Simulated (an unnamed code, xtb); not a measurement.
## Redistribution: B(CH3)2(SH) + BH(CH3)(SiH3) → B(CH3)2(SiH3) + BH(CH3)(SH)

Species: B(CH3)2(SH), singlet; BH(CH3)(SiH3), singlet; B(CH3)2(SiH3), singlet; BH(CH3)(SH), singlet. The partners trade SH for SiH3; both sit on B, so the bond types are kept.

Shapes, held fixed at every level: PBE0-D4/def2-TZVP. Flexible molecules stand in one conformer, not always the lowest. Programs: unnamed code, xtb 6.7.1. The zero-point and thermal change to 298 K, harmonic and unscaled (PBE0-D4/def2-TZVP), is +0.2 kJ/mol.

```
                level                   kind  ΔH(298 K) (kJ/mol)  less CCSD(T)/CBS estimate core time (sum over the molecules)
             GFN1-xTB         semi-empirical                +2.2                       +6.8                                  –
     SPW92/def2-TZVPP                    LDA                -8.1                       -3.5                               16 s
 r2SCAN-D4/def2-TZVPP               meta-GGA                -6.2                       -1.6                               53 s
  BHLYP-D4/def2-TZVPP          global hybrid                -4.7                       -0.1                               31 s
   PBE0-D4/def2-TZVPP          global hybrid                -6.2                       -1.6                               31 s
r2SCAN0-D4/def2-TZVPP          global hybrid                -5.6                       -1.0                               54 s
         MP2/def2-SVP    perturbation theory                -5.8                       -1.2                                  –
       MP2/def2-TZVPP    perturbation theory                -4.4                       +0.2                                  –
 CCSD(T)/CBS estimate  coupled cluster or CI                -4.6                        0.0                             19 min
```

The highest level, CCSD(T)/CBS estimate, gives ΔH(298 K) = -4.6 kJ/mol; the levels span -8.1 to +2.2. They disagree on the sign: 1 of 9 are positive. The column of differences is taken from that level and isn't an error. No measured value is set beside it here. The CBS estimate extrapolates MP2 from def2-TZVPP and def2-QZVPP and adds CCSD(T) − MP2 in the triple-zeta set, cores frozen. Core time is wall time times threads, on shared x86 and Arm servers, and rough.

Cost: 46 of the runs behind this, on 1 to 4 threads of various Arm Neoverse and Intel Xeon processors (where recorded). Of these: BHLYP-D4/def2-TZVPP single point in the unnamed code (4 runs, 8 to 13 atoms), 2 to 4.1 s each on 2 to 4 threads; r2SCAN-D4/def2-TZVPP single point in the unnamed code (4 runs, 8 to 13 atoms), 3.5 to 6.5 s each on 2 to 4 threads; PBE0-D4/def2-TZVP vibrational analysis in the unnamed code (4 runs, 8 to 13 atoms), 62 s to 2.7 min each on 2 to 4 threads. The times give a sense of scale, and aren't a controlled comparison. Some hosts were shared, and the unnamed code was a development build.
